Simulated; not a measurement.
Someone proposes this structure and relaxes it. [H9Si4]+ (intended: bonds 9 H–Si, 3 Si–Si), every atom displaced at random, sigma 0.10 A.

```xyz
13

Si     3.0034     1.0126     0.5074
Si     0.6576     1.0096    -0.3450
Si    -0.4110    -1.0348     0.0313
Si    -2.7279    -0.8857    -0.0907
H      4.0509     0.0398     0.4810
H      3.8441     2.3957     1.0098
H      0.1031     2.2021     0.1774
H      0.9102     1.3178    -2.0110
H      0.2645    -2.1380    -0.6517
H      0.0919    -1.1850     1.5723
H     -3.4443    -1.0307     1.0992
H     -3.0465     0.3543    -0.8786
H     -3.2960    -2.0578    -0.9015
```
Charge +1, spin multiplicity 1.

The numbers are results of B3LYP (VWN5)/def2-TZVP, restricted, not measurements.

After 39 energy evaluations the energy has fallen by 47.0 kcal/mol and it rearranges. Against the start: Newly counted as bonds: Si1–H10 (3.80 → 1.67 Å), Si2–H8 (1.71 → 1.47 Å). The end point (C1): minimum.

Final geometry:
Distances (Å): Si1–Si2 2.329, Si1–H5 1.473, Si1–H6 1.474, Si1–H10 1.672, Si2–Si3 2.348, Si2–H7 1.471, Si2–H8 1.471, Si3–Si4 2.377, Si3–H9 1.480, Si3–H10 1.686, Si4–H11 1.476, Si4–H12 1.476, Si4–H13 1.474; angles (°): Si2–Si1–H5 121.4, Si2–Si1–H6 120.3, Si2–Si1–H10 91.0, H5–Si1–H6 116.3, H5–Si1–H10 97.5, H6–Si1–H10 95.5, Si1–Si2–Si3 71.0, Si1–Si2–H7 113.8, Si1–Si2–H8 115.2, Si3–Si2–H7 115.4, Si3–Si2–H8 115.1, H7–Si2–H8 117.7, Si2–Si3–Si4 126.9, Si2–Si3–H9 111.4, Si2–Si3–H10 89.9, Si4–Si3–H9 119.8, Si4–Si3–H10 99.4, H9–Si3–H10 94.1, Si3–Si4–H11 105.8, Si3–Si4–H12 104.0, Si3–Si4–H13 107.0, H11–Si4–H12 112.7, H11–Si4–H13 113.1, H12–Si4–H13 113.3, Si1–H10–Si3 107.9.

Bonds are judged by distance (1.2 times the sum of covalent radii, 1.32 for bridging hydrogen, 1.5 where pieces are held stiffly; atoms across a flat four-ring of two O, N, S or halogen bridges, and doubly bridged s-block atoms, are not joined).
